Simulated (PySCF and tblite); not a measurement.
Values are calculated unless marked as measured or tabulated.
Stationary points of C₄H₃F₃O₂ at GFN2-xTB, in Å:

Structure A

```
 1 O    -2.232   -0.386   -1.980
 2 C    -1.395    0.047   -1.231
 3 C    -0.504   -0.816   -0.457
 4 C     0.452   -0.413    0.392
 5 O     1.261   -1.212    1.095
 6 C     0.747    1.056    0.669
 7 F    -0.324    1.693    1.166
 8 F     1.735    1.214    1.543
 9 F     1.099    1.711   -0.447
10 H    -1.257    1.131   -1.090
11 H    -0.656   -1.878   -0.606
12 H     1.076   -2.146    0.921
```

Structure B

```
 1 O    -1.475    1.215   -1.201
 2 C    -1.260    0.048   -1.385
 3 C    -0.319   -0.794   -0.645
 4 C     0.464   -0.392    0.369
 5 O     1.318   -1.171    1.037
 6 C     0.488    1.038    0.907
 7 F    -0.697    1.413    1.391
 8 F     1.363    1.151    1.912
 9 F     0.863    1.919   -0.022
10 H    -1.790   -0.515   -2.178
11 H    -0.262   -1.829   -0.954
12 H     1.312   -2.080    0.704
```

Structure C

```
 1 O    -2.343    0.364   -1.216
 2 C    -1.201    0.087   -1.425
 3 C    -0.378   -0.810   -0.565
 4 C     0.412   -0.425    0.431
 5 O     1.149   -1.220    1.234
 6 C     0.582    1.033    0.816
 7 F    -0.172    1.361    1.872
 8 F     1.847    1.320    1.133
 9 F     0.237    1.861   -0.180
10 H    -0.667    0.446   -2.327
11 H    -0.487   -1.863   -0.791
12 H     1.020   -2.153    1.018
```

The path came from a restrained scan, a climbing-image band and a saddle search at GFN2-xTB; energies are BP86/pcSseg-1 + D3(BJ)//GFN2-xTB, thermal terms GFN2-xTB.

Q: Which structure is a saddle point, and along which motion?

A: C: one imaginary mode (98i cm⁻¹ at GFN2-xTB, mostly on O1, H10, C2), along the rotation about the C2–C3 bond (torsion O1–C2–C3–C4 from 180° to 360°, rising).

Q: Give their symmetry and energies above the lowest.

A: A Cs, 0.0 kcal/mol; B Cs, 3.4 kcal/mol; C C1, 9.2 kcal/mol.

Timing: the run behind this (12 atoms in its input) took 96 s of wall time on one thread of Arm Neoverse V1, with a peak memory of 0.59 GiB. The host was shared, so the time is rough.
